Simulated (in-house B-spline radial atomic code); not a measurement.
## Sg⁺: [Ne] 3s2 (3p1/2)2 (3p3/2)3 3d10 4s2 4p6 4d10 4f14 5s2 5p6 5d10 5f14 6s2 6p6 6d4 7s2 (with a hole in an inner shell)

All numbers are computed (Dirac-Kohn-Sham relativistic LDA, spherical fractional occupations; Fermi nucleus of rms radius 5.96664 fm) with an all-electron radial atomic-structure program (B-spline basis), not measured.

Screening seen three ways: the hydrogenic charge with the same mean radius, Z_r = [3n² - l(l+1)]/(2<r>), the one with the same energy, Z_e = n√(-2ε), and Slater's rules. Values are occupation-weighted means over j. An effective charge above Z reflects the relativistic contraction of the inner shells.

```csv
shell,electrons,ε (eV),<r> (bohr),Z_r,Z_e,Slater
1s,2,-163860,0.01095,137.04,109.74,105.70
2s,2,-32549,0.04495,133.50,97.82,101.85
2p,6,-26406,0.04362,114.63,88.11,101.85
3s,2,-8650.8,0.1179,114.49,75.65,95.10
3p,5,-7085.1,0.1226,101.99,68.46,95.10
3d,10,-5445.3,0.1157,90.73,60.02,85.85
4s,2,-2412.2,0.2525,95.05,53.26,79.10
4p,6,-1849.4,0.2752,83.59,46.64,79.10
4d,10,-1289.8,0.2866,73.26,38.95,67.85
4f,14,-804.77,0.2728,65.99,30.76,56.45
5s,2,-597.59,0.5035,74.47,33.14,49.35
5p,6,-408.43,0.5689,64.16,27.39,49.35
5d,10,-212.65,0.6534,52.80,19.77,35.85
6s,2,-103.64,1.07,50.46,16.56,17.35
6p,6,-55.918,1.325,40.00,12.16,17.35
5f,14,-46.971,0.8291,37.99,9.29,24.45
7s,2,-14.919,2.727,26.95,7.33,4.45
6d,4,-13.453,2.052,24.85,5.97,5.95
```

The least bound orbital is 6d5/2 at -12.72 eV, while the most diffuse is 7s1/2 (<r> = 2.727 bohr against 2.109 bohr): energy order and size order differ. The part-filled 3p shell lies below the filled 7s shell in orbital energy.

For the 1s electron the small component carries 17.7 % of the norm, the zero-frequency Breit interaction raises the level by 839.5 eV, self-energy by 636.5 eV, and vacuum polarisation lowers it by 200.2 eV.

Time and hardware: the calculation behind this took 1.9 s of wall time on one thread (processor not recorded).
